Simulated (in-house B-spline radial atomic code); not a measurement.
Whole-atom quantities along the 34-electron series, configuration [Ar] 3d10 4s2 4p4. Computed with an all-electron radial atomic-structure program (B-spline basis): non-relativistic Hartree-Fock, average of the configuration, point nuclei.

This level leaves out relativity, spin-orbit splitting included, which matters for heavy ions.

| ion | Z | E/Z² (Eh) | Σ<r²> (bohr²) | n(0)/Z³ (bohr⁻³) | Lamb diamagnetic shielding (ppm) | repulsion over attraction |
| --- | --- | --- | --- | --- | --- | --- |
| Rn52+ | 86 | -2.6827 | 1.3958 | 0.72141 | 8899.01 | 0.079602 |
| Fr53+ | 87 | -2.6881 | 1.356 | 0.72171 | 9012.19 | 0.078764 |
| Ra54+ | 88 | -2.6933 | 1.3178 | 0.72199 | 9125.38 | 0.077943 |
| Ac55+ | 89 | ? | ? | ? | ? | ? |
| Th56+ | 90 | -2.7035 | 1.2462 | 0.72255 | 9351.75 | 0.07635 |
| Pa57+ | 91 | ? | ? | ? | ? | ? |
| U58+ | 92 | -2.7132 | 1.1803 | 0.72309 | 9578.12 | 0.07482 |
| Np59+ | 93 | -2.7179 | 1.1494 | 0.72335 | 9691.31 | 0.074077 |

Problem. Fill in the row of Ac55+.

Solution. E/Z² (Eh): -2.6984; Σ<r²> (bohr²): 1.2813; n(0)/Z³ (bohr⁻³): 0.72228; Lamb diamagnetic shielding (ppm): 9238.57; repulsion over attraction: 0.077139.

Problem. Fill in the row of Pa57+.

Solution. E/Z² (Eh): -2.7084; Σ<r²> (bohr²): 1.2126; n(0)/Z³ (bohr⁻³): 0.72282; Lamb diamagnetic shielding (ppm): 9464.94; repulsion over attraction: 0.075578.

Problem. With what power of Z does the column «Σ<r²> (bohr²)» change over this range?

Solution. A fit of the logarithm of its size against log Z from Z = 86 to 93 has slope -2.48. Unscreened non-relativistic hydrogenic orbitals would give -2.

Cost: 8 timed runs behind this took 0.04 to 0.07 s of wall time each (median 0.07 s), on one thread (processor not recorded).
